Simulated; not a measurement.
Reaction (formal exchange of groups at a B–C bond): `N=CBCCF` + `COC` → `COCBC=N` + `CCF`

Gas-phase electronic energies from the program, PBE0-D4/def2-TZVP geometries. CCSD(T)/CBS is the MP2 limit (def2-TZVPP, def2-QZVPP) plus CCSD(T) − MP2 in def2-TZVPP, frozen cores. DFT in def2-TZVPP. B3LYP here is the variant with VWN-RPA as its local correlation; programs differ in this. One conformer a species, not always the lowest.

```tsv
level	ΔE (kJ/mol)	difference from CCSD(T)/CBS
PBE-D4	-3.0	-0.6
r2SCAN-D4	-2.7	-0.3
PBE0-D4	-2.8	-0.4
B3LYP-D4	-4.2	-1.8
ωB97X-V	-2.8	-0.4
ωB97M-V	-2.8	-0.4
B2PLYP	-4.1	-1.7
PBE	-4.3	-1.9
r2SCAN	-2.9	-0.5
PBE0	-3.8	-1.4
B3LYP	-6.2	-3.8
HF/def2-TZVPP	-6.3	-3.9
MP2/def2-TZVPP	-0.5	1.9
SCS-MP2/def2-TZVPP	-1.6	0.8
CCSD/def2-TZVPP	-2.3	0.1
CCSD(T)/def2-TZVPP	-1.4	1.0
HF/def2-QZVPP	-6.4	-4.0
MP2/def2-QZVPP	-1.1	1.3
SCS-MP2/def2-QZVPP	-2.2	0.2
HF/CBS(def2)	-6.4	-4.0
MP2/CBS(def2)	-1.5	0.9
CCSD/CBS(def2)	-3.3	-0.9
CCSD(T)/CBS	-2.4	0
```

Largest T1 diagnostic among the species: 0.012.

In def2-TZVPP, CCSD(T) changes the Hartree–Fock value by +4.8 kJ/mol (the triples alone add +0.9 kJ/mol) and MP2 changes it by +5.7 kJ/mol.

CCSD(T)/CBS has its own doubt, a few kJ/mol and more with outer-core shells, so smaller differences from it don't rank the levels.

Wall-clock times of runs on species here (8 to 14 atoms): PBE-D4/def2-TZVPP single point (4 runs), 1.1 to 3 s each; CCSD(T)/def2-TZVPP single point (4 runs), 9.5 s to 6.2 min each. They ran on 2 to 4 threads of various Arm Neoverse and Intel Xeon processors (where recorded). Some hosts were shared, and the program was a development build.
